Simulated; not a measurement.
All values below come from an electronic-structure code with B3LYP-D3(BJ)/def2-SVP. No frequencies were computed at this level; a stability line speaks of the orbitals, not of the geometry.

Input:
```yaml
crystal:
  periodic: [false, false, false]
  atoms:
    - { symbol: In, position_ang: [0.159858, 0.15907, -0.283543] }
    - { symbol: C, position_ang: [-0.430334, -1.613097, -1.510676] }
    - { symbol: H, position_ang: [-1.515166, -1.703174, -1.559572] }
    - { symbol: H, position_ang: [-0.023713, -2.528547, -1.081644] }
    - { symbol: H, position_ang: [-0.05152, -1.518057, -2.528361] }
    - { symbol: C, position_ang: [-1.072246, 2.017532, -0.388822] }
    - { symbol: H, position_ang: [-2.12332, 1.766787, -0.527409] }
    - { symbol: H, position_ang: [-0.759725, 2.646288, -1.222101] }
    - { symbol: H, position_ang: [-0.970125, 2.59427, 0.529674] }
    - { symbol: C, position_ang: [2.187501, 0.196437, 0.649995] }
    - { symbol: H, position_ang: [2.18606, 0.825496, 1.539413] }
    - { symbol: H, position_ang: [2.928882, 0.59056, -0.044881] }
    - { symbol: H, position_ang: [2.490369, -0.810445, 0.935729] }
    - { symbol: C, position_ang: [-2.208518, -1.867309, 3.615661] }
    - { symbol: C, position_ang: [-1.507032, -1.205249, 2.560328] }
    - { symbol: N, position_ang: [-0.943904, -0.669528, 1.721176] }
    - { symbol: H, position_ang: [-2.448801, -1.150013, 4.399774] }
    - { symbol: H, position_ang: [-1.583201, -2.658668, 4.027602] }
    - { symbol: H, position_ang: [-3.129268, -2.299407, 3.22525] }
basis:
  gaussian: { orbitals: def2-svp }
hamiltonian:
  xc: b3lyp
  dispersion: d3bj
relax:
  max_steps: 150
```

Output:

```
WARN dft: RAYON_NUM_THREADS=6 ignored (pool sized by the plan → 6); use --threads N
Functional definition: B3LYP
1998 factors; integrals over basis functions are off by at most 3.9e-4 eV
mean field evaluation 1: about -12019.5315 eV, gradient 9.3e1 eV
mean field evaluation 2: about -12004.0320 eV, gradient 1.2e2 eV
mean field evaluation 4: about -12040.6321 eV, gradient 8.8e0 eV
mean field evaluation 8: about -12040.8393 eV, gradient 3.2e-1 eV
mean field evaluation 16: about -12040.8395 eV, gradient 8.4e-5 eV
mean field -12040.83950722 eV, -442.4926903160 hartree, gradient 8.4e-5 eV, S^2 0.000000; 0 other end points of the search recorded, 0 dependent functions left out
reference -12040.83986603 eV, -442.4927035023 hartree; 35, 35 occupied and 135, 135 virtual orbitals, 1998 factors
relax step   1: F+E_penalty+E_count = -12041.49799327 eV  Δ(F+E_penalty+E_count) = +0.000e0 eV  max|allowed force component| = 9.430e-1 eV/Å  Δτ_max = 0.0000 Å  (27 SCF iters, accepted)
these checks for a lower state are left out or cut short: starts, cluster_reference, orbital_swaps, neighbouring_geometries, increment
1998 factors; integrals over basis functions are off by at most 4.1e-4 eV
mean field -12040.90684117 eV, -442.4951647933 hartree, gradient 1.2e-5 eV, S^2 0.000000; 0 other end points of the search recorded, 0 dependent functions left out
reference -12040.90720130 eV, -442.4951780279 hartree; 35, 35 occupied and 135, 135 virtual orbitals, 1998 factors
relax step   2: F+E_penalty+E_count = -12041.56466597 eV  Δ(F+E_penalty+E_count) = -6.667e-2 eV  max|allowed force component| = 3.174e-1 eV/Å  Δτ_max = 0.0992 Å  (31 SCF iters, accepted)
these checks for a lower state are left out or cut short: starts, cluster_reference, orbital_swaps, neighbouring_geometries, increment
1998 factors; integrals over basis functions are off by at most 4.1e-4 eV
mean field -12040.91782519 eV, -442.4955684485 hartree, gradient 1.2e-5 eV, S^2 0.000000; 0 other end points of the search recorded, 0 dependent functions left out
reference -12040.91818666 eV, -442.4955817323 hartree; 35, 35 occupied and 135, 135 virtual orbitals, 1998 factors
relax step   3: F+E_penalty+E_count = -12041.57166381 eV  Δ(F+E_penalty+E_count) = -6.998e-3 eV  max|allowed force component| = 1.242e-1 eV/Å  Δτ_max = 0.0336 Å  (31 SCF iters, accepted)
these checks for a lower state are left out or cut short: starts, cluster_reference, orbital_swaps, neighbouring_geometries, increment
1998 factors; integrals over basis functions are off by at most 4.1e-4 eV
mean field evaluation 32: about -12040.8749 eV, gradient 1.7e0 eV
mean field -12040.92337408 eV, -442.4957723665 hartree, gradient 1.2e-5 eV, S^2 0.000000; 0 other end points of the search recorded, 0 dependent functions left out
reference -12040.92373690 eV, -442.4957856997 hartree; 35, 35 occupied and 135, 135 virtual orbitals, 1998 factors
relax step   4: F+E_penalty+E_count = -12041.57397149 eV  Δ(F+E_penalty+E_count) = -2.308e-3 eV  max|allowed force component| = 2.966e-2 eV/Å  Δτ_max = 0.0346 Å  (31 SCF iters, accepted)
these checks for a lower state are left out or cut short: starts, cluster_reference, orbital_swaps, neighbouring_geometries, increment
1998 factors; integrals over basis functions are off by at most 4.1e-4 eV
mean field -12040.92255307 eV, -442.4957421949 hartree, gradient 1.2e-5 eV, S^2 0.000000; 0 other end points of the search recorded, 0 dependent functions left out
reference -12040.92291547 eV, -442.4957555129 hartree; 35, 35 occupied and 135, 135 virtual orbitals, 1998 factors
relax step   5: F+E_penalty+E_count = -12041.57468903 eV  Δ(F+E_penalty+E_count) = -7.175e-4 eV  max|allowed force component| = 1.800e-2 eV/Å  Δτ_max = 0.0213 Å  (31 SCF iters, accepted)
these checks for a lower state are left out or cut short: starts, cluster_reference, orbital_swaps, neighbouring_geometries, increment
1998 factors; integrals over basis functions are off by at most 4.1e-4 eV
mean field -12040.92251229 eV, -442.4957406963 hartree, gradient 8.1e-6 eV, S^2 0.000000; 0 other end points of the search recorded, 0 dependent functions left out
reference -12040.92287469 eV, -442.4957540143 hartree; 35, 35 occupied and 135, 135 virtual orbitals, 1998 factors
relax step   6: F+E_penalty+E_count = -12041.57487559 eV  Δ(F+E_penalty+E_count) = -1.866e-4 eV  max|allowed force component| = 2.717e-3 eV/Å  Δτ_max = 0.0131 Å  (25 SCF iters, accepted)
these checks for a lower state are left out or cut short: starts, cluster_reference, orbital_swaps, neighbouring_geometries, increment
1998 factors; integrals over basis functions are off by at most 4.1e-4 eV
mean field -12040.92242089 eV, -442.4957373373 hartree, gradient 1.2e-5 eV, S^2 0.000000; 0 other end points of the search recorded, 0 dependent functions left out
reference -12040.92278346 eV, -442.4957506616 hartree; 35, 35 occupied and 135, 135 virtual orbitals, 1998 factors
relax step   7: F+E_penalty+E_count = -12041.57518049 eV  Δ(F+E_penalty+E_count) = -3.049e-4 eV  max|allowed force component| = 3.675e-2 eV/Å  Δτ_max = 0.0413 Å  (30 SCF iters, accepted)
these checks for a lower state are left out or cut short: starts, cluster_reference, orbital_swaps, neighbouring_geometries, increment
1998 factors; integrals over basis functions are off by at most 4.1e-4 eV
mean field evaluation 64: about -12040.9226 eV, gradient 1.2e-5 eV
mean field -12040.92259221 eV, -442.4957436333 hartree, gradient 1.2e-5 eV, S^2 0.000000; 0 other end points of the search recorded, 0 dependent functions left out
reference -12040.92295500 eV, -442.4957569657 hartree; 35, 35 occupied and 135, 135 virtual orbitals, 1998 factors
relax step   8: F+E_penalty+E_count = -12041.57531174 eV  Δ(F+E_penalty+E_count) = -1.313e-4 eV  max|allowed force component| = 4.894e-2 eV/Å  Δτ_max = 0.0276 Å  (31 SCF iters, accepted)
these checks for a lower state are left out or cut short: starts, cluster_reference, orbital_swaps, neighbouring_geometries, increment
1998 factors; integrals over basis functions are off by at most 4.1e-4 eV
mean field -12040.92301611 eV, -442.4957592112 hartree, gradient 1.2e-5 eV, S^2 0.000000; 0 other end points of the search recorded, 0 dependent functions left out
reference -12040.92337922 eV, -442.4957725552 hartree; 35, 35 occupied and 135, 135 virtual orbitals, 1998 factors
relax step   9: F+E_penalty+E_count = -12041.57543785 eV  Δ(F+E_penalty+E_count) = -1.261e-4 eV  max|allowed force component| = 5.752e-2 eV/Å  Δτ_max = 0.0305 Å  (31 SCF iters, accepted)
these checks for a lower state are left out or cut short: starts, cluster_reference, orbital_swaps, neighbouring_geometries, increment
1998 factors; integrals over basis functions are off by at most 4.0e-4 eV
mean field -12040.92333869 eV, -442.4957710661 hartree, gradient 1.8e-5 eV, S^2 0.000000; 0 other end points of the search recorded, 0 dependent functions left out
reference -12040.92370197 eV, -442.4957844161 hartree; 35, 35 occupied and 135, 135 virtual orbitals, 1998 factors
relax step  10: F+E_penalty+E_count = -12041.57550815 eV  Δ(F+E_penalty+E_count) = -7.030e-5 eV  max|allowed force component| = 4.295e-2 eV/Å  Δτ_max = 0.0131 Å  (24 SCF iters, accepted)
these checks for a lower state are left out or cut short: starts, cluster_reference, orbital_swaps, neighbouring_geometries, increment
1998 factors; integrals over basis functions are off by at most 4.0e-4 eV
mean field -12040.92350561 eV, -442.4957772000 hartree, gradient 2.2e-5 eV, S^2 0.000000; 0 other end points of the search recorded, 0 dependent functions left out
reference -12040.92386903 eV, -442.4957905553 hartree; 35, 35 occupied and 135, 135 virtual orbitals, 1998 factors
relax step  11: F+E_penalty+E_count = -12041.57555679 eV  Δ(F+E_penalty+E_count) = -4.864e-5 eV  max|allowed force component| = 1.447e-2 eV/Å  Δτ_max = 0.0131 Å  (24 SCF iters, accepted)
these checks for a lower state are left out or cut short: starts, cluster_reference, orbital_swaps, neighbouring_geometries, increment
1998 factors; integrals over basis functions are off by at most 4.0e-4 eV
mean field -12040.92334079 eV, -442.4957711429 hartree, gradient 1.2e-5 eV, S^2 0.000000; 0 other end points of the search recorded, 0 dependent functions left out
reference -12040.92370428 eV, -442.4957845009 hartree; 35, 35 occupied and 135, 135 virtual orbitals, 1998 factors
relax step  12: F+E_penalty+E_count = -12041.57549605 eV  Δ(F+E_penalty+E_count) = +6.074e-5 eV  max|allowed force component| = 2.522e-2 eV/Å  Δτ_max = 0.0187 Å  (31 SCF iters, rejected (line search))
these checks for a lower state are left out or cut short: starts, cluster_reference, orbital_swaps, neighbouring_geometries, increment
1998 factors; integrals over basis functions are off by at most 4.0e-4 eV
mean field evaluation 96: about -12040.9234 eV, gradient 1.9e-5 eV
mean field -12040.92344949 eV, -442.4957751378 hartree, gradient 1.9e-5 eV, S^2 0.000000; 0 other end points of the search recorded, 0 dependent functions left out
reference -12040.92381294 eV, -442.4957884944 hartree; 35, 35 occupied and 135, 135 virtual orbitals, 1998 factors
relax step  13: F+E_penalty+E_count = -12041.57557657 eV  Δ(F+E_penalty+E_count) = -1.978e-5 eV  max|allowed force component| = 2.889e-3 eV/Å  Δτ_max = 0.0088 Å  (24 SCF iters, accepted)
1998 factors; integrals over basis functions are off by at most 4.0e-4 eV
mean field -12040.92344949 eV, -442.4957751378 hartree, gradient 1.9e-5 eV, S^2 0.000000; 1 other end points of the search recorded, 0 dependent functions left out
reference -12040.92381294 eV, -442.4957884944 hartree; 35, 35 occupied and 135, 135 virtual orbitals, 1998 factors
Total energy: -12041.57594002 eV, -442.5197537224 hartree
Atom 0 at     0.159539     0.132248    -0.320051 Å, force    -0.000148     0.000985     0.000309 eV/Å
Atom 1 at    -0.351563    -1.543404    -1.652850 Å, force     0.000651     0.000184    -0.000027 eV/Å
Atom 2 at    -1.443465    -1.647884    -1.751386 Å, force    -0.000258     0.000223     0.000332 eV/Å
Atom 3 at     0.061095    -2.489713    -1.269315 Å, force    -0.000037    -0.000252     0.000110 eV/Å
Atom 4 at     0.065375    -1.374479    -2.659049 Å, force     0.000003    -0.000147    -0.000293 eV/Å
Atom 5 at    -1.057329     1.965541    -0.378539 Å, force    -0.001013    -0.000907    -0.000016 eV/Å
Atom 6 at    -2.123699     1.723629    -0.509964 Å, force    -0.000170     0.000445    -0.000053 eV/Å
Atom 7 at    -0.748259     2.605072    -1.221312 Å, force     0.000481     0.000200    -0.000205 eV/Å
Atom 8 at    -0.938219     2.546259     0.549589 Å, force     0.000211    -0.000159     0.000307 eV/Å
Atom 9 at     2.140280     0.181298     0.638810 Å, force    -0.000322    -0.001830     0.000106 eV/Å
Atom 10 at     2.130727     0.831464     1.527652 Å, force    -0.000550     0.000136     0.000029 eV/Å
Atom 11 at     2.896208     0.573599    -0.060805 Å, force    -0.000004     0.000416    -0.000375 eV/Å
Atom 12 at     2.452912    -0.829799     0.943577 Å, force     0.000675     0.000193     0.000204 eV/Å
Atom 13 at    -2.238832    -1.838743     3.759640 Å, force    -0.000857    -0.001088     0.001065 eV/Å
Atom 14 at    -1.557182    -1.277481     2.602517 Å, force    -0.001765    -0.002545    -0.000360 eV/Å
Atom 15 at    -1.016877    -0.833172     1.683770 Å, force     0.002364     0.002889    -0.001081 eV/Å
Atom 16 at    -2.449946    -1.046291     4.493058 Å, force     0.000457     0.001049    -0.000353 eV/Å
Atom 17 at    -1.606910    -2.604876     4.233179 Å, force    -0.000168     0.000419    -0.000208 eV/Å
Atom 18 at    -3.188057    -2.300325     3.449071 Å, force     0.000451    -0.000211     0.000510 eV/Å
Dipole moment:    -0.643999    -0.529483     1.095367 e Å
```

Cost: roughly 4 core-minutes.
